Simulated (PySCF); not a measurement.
The multiplicity was assumed; other spin states weren't computed.

B3LYP has the VWN-RPA correlation part, as in Gaussian. 

Species: Ga4O6 (charge 0, multiplicity 1).

### Question
What is the computed LUMO, dipole moment and HOMO–LUMO gap (B3LYP-D3(BJ)/def2-SVP (PySCF))?

### Answer

| Property | Value |
|---|---|
| LUMO | -4.64 eV |
| dipole moment | 0.00 D |
| HOMO–LUMO gap | 3.26 eV |
